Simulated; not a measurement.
The structure below was handed to an optimiser as a first guess. TiI3 (intended: SMILES [I][Ti]([I])[I]), every atom displaced at random, sigma 0.10 A.

```xyz
4

Ti    -0.2169     0.2027     0.5209
I     -1.9317    -1.5627    -0.2989
I      0.1291     2.1652    -1.3615
I      2.0196    -0.8051     1.1394
```
Charge 0, spin multiplicity 2.

Describe the outcome of relaxing it with PBE0/def2-TZVP with def2 ECPs, unrestricted.

After 5 energy evaluations the energy has fallen by 8.40 kcal/mol and the intended bonds are there. The end point (D3h): minimum.

Final geometry:
Bond lengths (Å): Ti1–I2 2.553, Ti1–I3 2.554, Ti1–I4 2.554; angles (°): I2–Ti1–I3 120.0, I2–Ti1–I4 120.0, I3–Ti1–I4 120.0.

At the end point <S²> = 0.76. Spin–orbit coupling is left out, which matters for heavy atoms. The multiplicity was held at 2; other spin states were not compared, and one may lie lower. Bonds are judged by distance (1.2 times the sum of covalent radii, 1.32 for bridging hydrogen, 1.5 where pieces are held stiffly; atoms across a flat four-ring of two O, N, S or halogen bridges, and doubly bridged s-block atoms, are not joined).
